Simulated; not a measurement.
[closo-1-CB4 (H on C)]- (CH₅B₄⁻). The state is a singlet with charge -1. Geometry B3LYP-D4/def2-SVPD; atoms count from 1.

Cartesian coordinates in Å:
```
B -0.2255 1.0053 0.2452
B -0.7703 -0.7266 -0.0151
B -0.1833 0.2447 -1.2450
B 1.0018 -0.2867 -0.1895
C 0.1650 -0.2203 1.1206
H -0.4704 2.1334 0.6026
H -1.6350 -1.5687 0.0465
H 0.3203 -0.4276 2.1753
H -0.3555 0.4745 -2.4141
H 2.1529 -0.6282 -0.3265
```

(1) Estimate the Mulliken populations from the PBE0/def2-TZVPD orbitals of the program.

(2) And the Mayer bond orders between heavy atoms (over 0.3)?

Results:

(1) 
```csv
atom,charge (e)
B1,-0.47
B2,-0.47
B3,0.64
B4,-0.47
C5,-0.12
H6,-0.04
H7,-0.04
H8,0.06
H9,-0.05
H10,-0.04
```
Mulliken values depend strongly on the basis. With diffuse functions, as here, like atoms can get unlike values, and bond orders can come out too low or too high.

(2) B1–B2 0.78 (1.83 Å); B1–B3 0.91 (1.67 Å); B1–B4 0.78 (1.83 Å); B1–C5 0.93 (1.56 Å); B2–B3 0.91 (1.67 Å); B2–B4 0.78 (1.83 Å); B2–C5 0.93 (1.56 Å); B3–B4 0.91 (1.67 Å); B4–C5 0.93 (1.56 Å).
